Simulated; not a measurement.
Values are calculated unless marked as measured or tabulated.
Fm IV, 97 electrons, occupied as [Rn] 5f11 (the NIST ground configuration).

Code: a radial shooting solver on a logarithmic mesh with Libxc functionals. Model: non-relativistic Kohn-Sham, LDA (Slater exchange, Perdew-Wang correlation), spin-unpolarised, spherical densities, point nucleus; relativity is left out, which matters for an element this heavy.

Energy parts (hartree):
| part | energy |
|---|---|
| total | -31274.7098 |
| kinetic | 31266.8252 |
| electron-nucleus | -74132.1508 |
| Hartree | 12078.2920 |
| exchange-correlation | -487.6762 |

Orbitals (lengths in bohr, moments of r in powers of bohr):
orbital  occ.  eigenvalue (hartree)      <r^2>
1s          2             -4388.439  0.0003053
2s          2             -774.9595   0.004657
2p          6             -752.1260   0.003410
3s          2             -201.3085    0.02771
3p          6             -189.8890    0.02516
3d         10             -168.4808    0.01888
4s          2             -53.58851     0.1210
4p          6             -48.15472     0.1203
4d         10             -37.95897     0.1168
4f         14             -23.69122     0.1045
5s          2             -12.46459     0.4883
5p          6             -10.24261     0.5250
5d         10              -6.28796     0.6295
5f         11              -1.59988      1.166
6s          2              -2.44532      2.449
6p          6              -1.81843      3.049

The highest occupied level is 5f at -43.535 eV. The electron density at the nucleus is 7.229e+05 e/bohr^3. The density falls to 0.001 e/bohr^3 at r = 3.37 bohr. Summed over all electrons, <r^2> = 50.46 bohr^2, which gives a Langevin (diamagnetic) susceptibility term of -40 x 10^-6 cm^3/mol. For comparison, the ionisation energy in NIST's Atomic Spectra Database is 39.3 eV (semi-empirical). In exact Kohn-Sham theory the highest level is minus the ionisation energy, but local and semilocal functionals leave it too shallow, through self-interaction and a potential that decays too fast; potentials with the right tail come closer.

Beside tabulated values, note that spin-unpolarised runs miss the spin-polarisation part of the exchange energy of open shells.

Run time: the run behind this took 0.15 s of wall time on one thread (processor not recorded).
